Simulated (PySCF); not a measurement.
Match the calculated data to a structure.

All candidates are C12H8.

| technique | computed result |
| --- | --- |
| Rotational structure | rotational constants A, B, C: 2.165, 0.568, 0.461 GHz [GFN2-xTB] |
| 13C NMR | chemical shifts (computed TMS as zero) by class: 143.4 (1 C), 142.6 (1 C), 135.0 (1 C), 134.0 (2 C), 132.3 (2 C), 122.6 (1 C), 100.0 (1 C), 98.5 (1 C), 87.2 (1 C), 86.4 (1 C) ppm [GIAO PBE0/pcSseg-1] |
| 1H NMR | chemical shifts (computed TMS as zero) by class: 7.94 (2 H), 7.67 (2 H), 7.64 (1 H), 6.50 (1 H), 3.47 (1 H), 3.38 (1 H) ppm [GIAO PBE0/pcSseg-1] |
| Dipole | 0.70 D [PBE0/pcSseg-1] |

The electronic properties come from PySCF, for the isolated species, density fitting. Levels stand in brackets. The structure is a single GFN2-xTB conformer in the gas phase; no vibrational or solvent corrections. NMR classes are plain means over equivalent atoms (diastereotopic ones count apart unless rotation or inversion swaps them), as if these changed places fast.

Question: Which candidate is it?
A. `C#Cc1ccc2cccc-2cc1`
B. `C#C/C=C(\C#C)c1ccccc1`
C. `C#Cc1cccc2c1C=CC2=C`
D. `C#Cc1cccc2cccc-2c1`

Answer: B. It is `C#C/C=C(\C#C)c1ccccc1`. Numbering: `[CH:1]#[C:2]/[CH:3]=[C:4](\[C:5]#[CH:6])[c:7]1[cH:8][cH:9][cH:10][cH:11][cH:12]1`. Its formula, C12H8, gives 9 degrees of unsaturation: 1 ring and 8 π bonds in the structure found (Kekulé form). 12 carbons fall into 10 classes; from least to most shielded: fully substituted alkene carbon [C4] (143.4 ppm), substituted aromatic carbon [C7] (142.6 ppm), aromatic CH carbon [C10] (135.0 ppm), aromatic CH carbon [C9/C11] (134.0 ppm, 2 C), aromatic CH carbon [C8/C12] (132.3 ppm, 2 C, up to 5.0 ppm apart in this geometry), alkene CH carbon [C3] (122.6 ppm), terminal alkyne carbon [C1] (100.0 ppm), terminal alkyne carbon [C6] (98.5 ppm), alkyne carbon [C2] (87.2 ppm), alkyne carbon [C5] (86.4 ppm). Hydrogen classes from least to most shielded: 2 H on the ortho carbons, C8/C12 (7.94 ppm), 2 H on the meta carbons, C9/C11 (7.67 ppm), 1 H on the para carbon, C10 (7.64 ppm), 1 H on an alkene CH carbon, C3 (6.50 ppm), 1 H on a terminal alkyne carbon, C1 (3.47 ppm), 1 H on a terminal alkyne carbon, C6 (3.38 ppm). The optimised geometry has point group C1 and is an asymmetric top.

The others, at the same levels:
- `C#Cc1cccc2cccc-2c1` fails: it has 12 carbon classes against 10; its computed 13C shifts are 150.1 (1 C), 149.2 (1 C), 144.7 (1 C), 144.3 (1 C), 144.2 (1 C), 142.8 (1 C), 126.8 (1 C), 125.4 (1 C), 124.8 (1 C), 119.9 (1 C), 93.8 (1 C), 84.6 (1 C) ppm, 1H shifts are 9.03 (1 H), 8.68 (1 H), 8.47 (1 H), 8.34 (1 H), 7.77 (1 H), 7.76 (1 H), 7.51 (1 H), 2.84 (1 H) ppm and rotational constant A is 2.044 GHz (against 2.165 GHz).
- `C#Cc1ccc2cccc-2cc1` fails: it has 8 carbon classes against 10; its computed 13C shifts are 144.2 (1 C), 144.1 (2 C), 142.9 (2 C), 136.9 (1 C), 132.4 (2 C), 124.1 (2 C), 94.7 (1 C), 90.1 (1 C) ppm, 1H shifts are 8.63 (2 H), 8.31 (1 H), 7.90 (2 H), 7.73 (2 H), 3.13 (1 H) ppm and rotational constant A is 2.879 GHz (against 2.165 GHz).
- `C#Cc1cccc2c1C=CC2=C` fails: it has 12 carbon classes against 10; its computed 13C shifts are 155.2 (1 C), 152.5 (1 C), 140.7 (1 C), 140.2 (1 C), 139.4 (1 C), 137.1 (1 C), 130.1 (1 C), 125.6 (1 C), 123.9 (1 C), 118.3 (1 C), 89.9 (1 C), 87.1 (1 C) ppm, 1H shifts are 7.85 (1 H), 7.77 (1 H), 7.49 (1 H), 7.40 (1 H), 6.72 (1 H), 6.51 (1 H), 6.18 (1 H), 2.97 (1 H) ppm and rotational constant A is 1.760 GHz (against 2.165 GHz).

Each candidate is one conformer, not necessarily the lowest. The conformers computed, where there is a choice (atom-mapped SMILES and torsion angles):
- `[CH:1]#[C:2]/[CH:3]=[C:4](\[C:5]#[CH:6])[c:7]1[cH:8][cH:9][cH:10][cH:11][cH:12]1`: C3–C4–C7–C8 151°

Timing: 4 timed runs behind this (PBE0/pcSseg-1 NMR shielding; inputs of 20 atoms) needed 55 to 60 s of wall time each, on one thread of Arm Neoverse V1 (where recorded). Some hosts were shared, so the times are rough.
